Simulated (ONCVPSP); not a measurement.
## Scattering properties, ONCV potential for Eu

ONCVPSP 4.0.1 input, shortened (lines: element, Z, core and valence counts, functional; n l f; lmax; l rc ep ncon nbas qcut; lloc lpopt rc5 dvloc0; l nproj debl; icmod fcfact rcfact), PBE, scalar-relativistic:

```
  Eu 63.00   10    4        4      upf
    1    0    2.00
    2    0    2.00
    2    1    6.00
    3    0    2.00
    3    1    6.00
    3    2   10.00
    4    0    2.00
    4    1    6.00
    4    2   10.00
    4    3    6.00
    5    0    2.00
    5    1    6.00
    5    2    1.00
    6    0    2.00
    2
    0    2.10    0.00    3    6    5.60
    1    2.65    0.00    4    7    4.20
    2    2.10    0.00    4    8    4.50
    2    5    2.10    0.00
    0    2    2.70
    1    2    1.50
    2    0    3.50
    0    0.00    0.00
```

The phase is arctan(r·R′/R) of the radial function R(r), unwrapped; energies in Ha, scanned from -3 to 5 Ha. A pole is an energy at which the radial function vanishes at the test radius. The pseudo phase is shifted by a multiple of π to meet the all-electron one at the reference energy, and phase errors are pseudo minus all-electron; the curves can meet again beyond the range given. Levels narrower than the energy grid can be missing from the lists of poles.

```json
{"channel": "s", "radius (bohr)": "2.14", "reference energy (Ha)": "-0.15", "poles, all-electron": "-1.45, 4.40", "poles, pseudo": "-1.45, 3.94", "unbroken range about the reference energy with phases within 0.05 rad": "below 4.4", "phase error 1 Ha above the reference energy (rad)": "-0.009"}
{"channel": "p", "radius (bohr)": "2.70", "reference energy (Ha)": "-0.98", "poles, all-electron": "-0.84, 2.53", "poles, pseudo": "-0.84, 2.47", "unbroken range about the reference energy with phases within 0.05 rad": "below 3.5", "phase error 1 Ha above the reference energy (rad)": "-0.000"}
{"channel": "d", "radius (bohr)": "2.14", "reference energy (Ha)": "-0.10", "poles, all-electron": "1.23", "poles, pseudo": "1.20", "unbroken range about the reference energy with phases within 0.05 rad": "below 2.4", "phase error 1 Ha above the reference energy (rad)": "-0.004"}
```

Phases in the d channel:

```json
{"E (Ha)": "-2.98", "all-electron": "1.312", "pseudo": "1.311"}
{"E (Ha)": "-2.76", "all-electron": "1.297", "pseudo": "1.296"}
{"E (Ha)": "-2.54", "all-electron": "1.279", "pseudo": "1.278"}
{"E (Ha)": "-2.32", "all-electron": "1.258", "pseudo": "1.256"}
{"E (Ha)": "-2.10", "all-electron": "1.231", "pseudo": "1.229"}
{"E (Ha)": "-1.88", "all-electron": "1.198", "pseudo": "1.196"}
{"E (Ha)": "-1.66", "all-electron": "1.154", "pseudo": "1.152"}
{"E (Ha)": "-1.44", "all-electron": "1.095", "pseudo": "1.092"}
{"E (Ha)": "-1.22", "all-electron": "1.008", "pseudo": "1.006"}
{"E (Ha)": "-1.00", "all-electron": "0.875", "pseudo": "0.871"}
{"E (Ha)": "-0.78", "all-electron": "0.647", "pseudo": "0.643"}
{"E (Ha)": "-0.56", "all-electron": "0.241", "pseudo": "0.238"}
{"E (Ha)": "-0.34", "all-electron": "-0.344", "pseudo": "-0.345"}
{"E (Ha)": "-0.12", "all-electron": "-0.833", "pseudo": "-0.833"}
{"E (Ha)": "0.10", "all-electron": "-1.119", "pseudo": "-1.119"}
{"E (Ha)": "0.32", "all-electron": "-1.284", "pseudo": "-1.285"}
{"E (Ha)": "0.54", "all-electron": "-1.389", "pseudo": "-1.391"}
{"E (Ha)": "0.76", "all-electron": "-1.462", "pseudo": "-1.465"}
{"E (Ha)": "0.98", "all-electron": "-1.518", "pseudo": "-1.523"}
{"E (Ha)": "1.20", "all-electron": "-1.565", "pseudo": "-1.571"}
{"E (Ha)": "1.42", "all-electron": "-1.605", "pseudo": "-1.613"}
{"E (Ha)": "1.64", "all-electron": "-1.643", "pseudo": "-1.655"}
{"E (Ha)": "1.86", "all-electron": "-1.682", "pseudo": "-1.698"}
{"E (Ha)": "2.08", "all-electron": "-1.724", "pseudo": "-1.748"}
{"E (Ha)": "2.30", "all-electron": "-1.772", "pseudo": "-1.809"}
{"E (Ha)": "2.52", "all-electron": "-1.833", "pseudo": "-1.892"}
{"E (Ha)": "2.74", "all-electron": "-1.916", "pseudo": "-2.021"}
{"E (Ha)": "2.96", "all-electron": "-2.042", "pseudo": "-2.250"}
{"E (Ha)": "3.18", "all-electron": "-2.257", "pseudo": "-2.712"}
{"E (Ha)": "3.40", "all-electron": "-2.666", "pseudo": "-3.442"}
{"E (Ha)": "3.62", "all-electron": "-3.317", "pseudo": "-3.969"}
{"E (Ha)": "3.84", "all-electron": "-3.860", "pseudo": "-4.229"}
{"E (Ha)": "4.06", "all-electron": "-4.152", "pseudo": "-4.367"}
{"E (Ha)": "4.28", "all-electron": "-4.311", "pseudo": "-4.452"}
{"E (Ha)": "4.50", "all-electron": "-4.407", "pseudo": "-4.510"}
{"E (Ha)": "4.72", "all-electron": "-4.471", "pseudo": "-4.552"}
{"E (Ha)": "4.94", "all-electron": "-4.518", "pseudo": "-4.584"}
```

The ONCVPSP run behind this took 3.2 s on one thread (processor not recorded).
